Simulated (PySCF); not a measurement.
Unrelated species, one level of theory. Computed with TDDFT wB97X-D/def2-SVPD, vertical, gas phase, core orbitals frozen in the response in PySCF. Geometries: PBE0-D3(BJ)/def2-SVP; one conformer of each isolated species. Triplets are in the Tamm–Dancoff approximation. Atoms past krypton carry core potentials; spin–orbit coupling is left out.

Problem. Rank by computed LUMO energy, highest first.
A. `C[S](C)->[Cu][F]`
B. `[H][Sn]([H])([H])[N](CC)CC`
C. `CN(C)c1ccn([SiH3])c1`
D. `[SiH2]1[SiH2][SiH2][SiH2][SiH2][SiH2]1`

Solution. C (1.99 eV), B (1.54 eV), A (1.08 eV), D (0.86 eV).

| SMILES | LUMO (eV) | HOMO (eV) | first f ≥ 0.01 (nm) | gap (eV) | f (S1) | S1 mainly |
| --- | --- | --- | --- | --- | --- | --- |
| CN(C)c1ccn([SiH3])c1 | 1.99 | -6.93 | 237 | 8.92 | 0.012 | H→L (81%) |
| [H][Sn]([H])([H])[N](CC)CC | 1.54 | -7.72 | 246 | 9.25 | 0.022 | H→L+1 (81%) |
| C[S](C)->[Cu][F] | 1.08 | -8.66 | 246 | 9.74 | 0.024 | H→L+1 (86%) |
| [SiH2]1[SiH2][SiH2][SiH2][SiH2][SiH2]1 | 0.86 | -9.53 | 186 | 10.40 | 0.000 | H→L (82%) |

H and L stand for HOMO and LUMO.

Time and hardware: 4 timed runs behind this (TDDFT wB97X-D/def2-SVPD; inputs of 11 to 21 atoms) took 86 s to 6.1 min of wall time each, on one thread of AMD EPYC or Arm Neoverse N1 (where recorded). Some hosts were shared, so the times are rough.
